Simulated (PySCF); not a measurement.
# J couplings in Cu(IH)(OH)

Bonds: Cu1-C2 1.871 Å, Cu1-O11 1.786 Å, C2-N3 1.356 Å, C2-N6 1.355 Å, N3-C4 1.378 Å, C4-C5 1.358 Å, C5-N6 1.379 Å. N3 carries H7; C4 carries H8; C5 carries H9; N6 carries H10; O11 carries H12.

Method: PBE/pcJ-1 (pcSseg-1 on Cu) (spin–dipole term only in couplings to heteroatoms)//PBE0-D3(BJ)/def2-SVP, PySCF; isolated molecule, single conformer, non-relativistic. Couplings are averaged over pairs made equivalent by symmetry, fast rotation or ring inversion, so a value needn't be that of the named pair in this geometry, while other rotamers aren't included; one pair stands for each set, and the list holds those of at least 0.8 Hz over up to four bonds, among pairs with at least one C or N or H atom (others weren't computed).

Isotopes: ¹³C, ¹H, ¹⁵N, ¹⁷O. Couplings to quadrupolar nuclei such as 17O and 33S are rarely resolved in practice.

```json
{"pair": "C2, N3", "bonds": "1", "J (Hz)": "-1.6"}
{"pair": "N3, C4", "bonds": "1", "J (Hz)": "-8.1"}
{"pair": "N3, H7", "bonds": "1", "J (Hz)": "?"}
{"pair": "C4, C5", "bonds": "1", "J (Hz)": "76.9"}
{"pair": "C4, H8", "bonds": "1", "J (Hz)": "?"}
{"pair": "O11, H12", "bonds": "1", "J (Hz)": "-53.2"}
{"pair": "C2, C4", "bonds": "2", "J (Hz)": "-2.0"}
{"pair": "C2, H7", "bonds": "2", "J (Hz)": "?"}
{"pair": "C2, O11", "bonds": "2", "J (Hz)": "?"}
{"pair": "N3, C5", "bonds": "2", "J (Hz)": "-4.9"}
{"pair": "N3, N6", "bonds": "2", "J (Hz)": "1.3"}
{"pair": "N3, H8", "bonds": "2", "J (Hz)": "?"}
{"pair": "C4, H7", "bonds": "2", "J (Hz)": "7.2"}
{"pair": "C4, H9", "bonds": "2", "J (Hz)": "12.7"}
{"pair": "C2, H8", "bonds": "3", "J (Hz)": "3.3"}
{"pair": "N3, H9", "bonds": "3", "J (Hz)": "-4.9"}
{"pair": "N3, H10", "bonds": "3", "J (Hz)": "-7.3"}
{"pair": "C4, H10", "bonds": "3", "J (Hz)": "6.0"}
{"pair": "H7, H8", "bonds": "3", "J (Hz)": "2.6"}
{"pair": "H8, H9", "bonds": "3", "J (Hz)": "?"}
{"pair": "H7, H9", "bonds": "4", "J (Hz)": "1.8"}
{"pair": "H7, H10", "bonds": "4", "J (Hz)": "?"}
```

Q: Estimate the withheld couplings, with signs.

A: 
- ¹J(N3,H7) = -98.5 Hz (bond length 1.011 Å)
- ¹J(C4,H8) = 188.8 Hz (bond length 1.086 Å)
- ²J(C2,H7) = 13.2 Hz (angle at N3 122°)
- ²J(C2,O11) = -4.7 Hz (angle at Cu1 176°)
- ²J(N3,H8) = -3.7 Hz (angle at C4 123°)
- ³J(H8,H9) = 2.3 Hz (dihedral angle 0°)
- ⁴J(H7,H10) = 2.2 Hz

The PBE/pcJ-1 Cu:pcSseg-1 indirect spin-spin coupling run behind this (12 atoms in its input) took 2.3 min on one thread of Intel Xeon at 2.5 GHz, with a peak memory of 1 GiB. The host was shared, so the time is rough.
